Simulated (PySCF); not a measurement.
Geometry:
| atom | x (Å) | y (Å) | z (Å) |
| --- | --- | --- | --- |
| B1 | -0.091 | -1.162 | -0.183 |
| C2 | 1.296 | -0.305 | -0.361 |
| O3 | 0.899 | 1.086 | -0.410 |
| C4 | -0.184 | 1.226 | 0.403 |
| N5 | -1.106 | 0.117 | 0.045 |
| H6 | -0.149 | -1.841 | 0.834 |
| H7 | -0.481 | -1.755 | -1.178 |
| H8 | 1.850 | -0.498 | -1.291 |
| H9 | 2.004 | -0.433 | 0.480 |
| H10 | -0.647 | 2.214 | 0.246 |
| H11 | 0.048 | 1.094 | 1.481 |
| H12 | -1.811 | -0.070 | 0.758 |
| H13 | -1.586 | 0.327 | -0.830 |

Geometry: PBE0-D3(BJ)/def2-SVP; GIAO shifts from PySCF 2.14.0 with density-fitted response routines, gas phase, non-relativistic, averaged over equivalent atoms.

At PBE0/pcSseg-2 (292 basis functions, 33 s wall time on 1 thread of an Arm Neoverse V1, shared host):
| atoms | δ (ppm) |
| --- | --- |
| B1 | -19.5 |
| C4 | 81.0 |
| C2 | 68.6 |
| O3 | 60.3 |
| N5 | 65.2 |
| H10/H11 | 4.21 |
| H8/H9 | 3.58 |
| H12/H13 | 3.24 |
| H6/H7 | 2.22 |

Referencing at the same level of theory: ¹¹B (σ = 99.07 ppm) vs BF3·OEt2; ¹³C (σ = 184.13 ppm), ¹H (σ = 31.25 ppm) vs TMS; ¹⁷O (σ = 328.15 ppm) vs H2O; ¹⁵N (σ = 261.69 ppm) vs NH3.

Predict the values at BLYP/pcSseg-2 on the same geometry.

Results:


| atoms | δ at BLYP/pcSseg-2 | change |
| --- | --- | --- |
| B1 | -20.0 | -0.5 |
| C4 | 84.4 | +3.4 |
| C2 | 72.8 | +4.2 |
| O3 | 80.6 | +20.3 |
| N5 | 75.1 | +9.9 |
| H10/H11 | 4.42 | +0.21 |
| H8/H9 | 3.75 | +0.17 |
| H12/H13 | 3.34 | +0.10 |
| H6/H7 | 2.20 | -0.02 |

Shifts are taken against calculated references (same method and geometry level): ¹¹B (σref 91.12) vs BF3·OEt2; TMS for ¹³C (σref 175.01), ¹H (σref 31.38); H2O for ¹⁷O (σref 325.17); NH3 for ¹⁵N (σref 257.55).

The largest change is at O3 (ether oxygen). Cost: 292 basis functions, 56 s wall time on 1 thread of an Arm Neoverse V1, shared host.

A carbon bonded to boron is broadened by the quadrupolar boron nucleus and is often missing from a measured spectrum. Experimental scales use liquid or dissolved standards, which lie at an offset from isolated NH3 (liquid NH3: subtract about 20 ppm) and H2O (liquid H2O: subtract about 36 ppm).
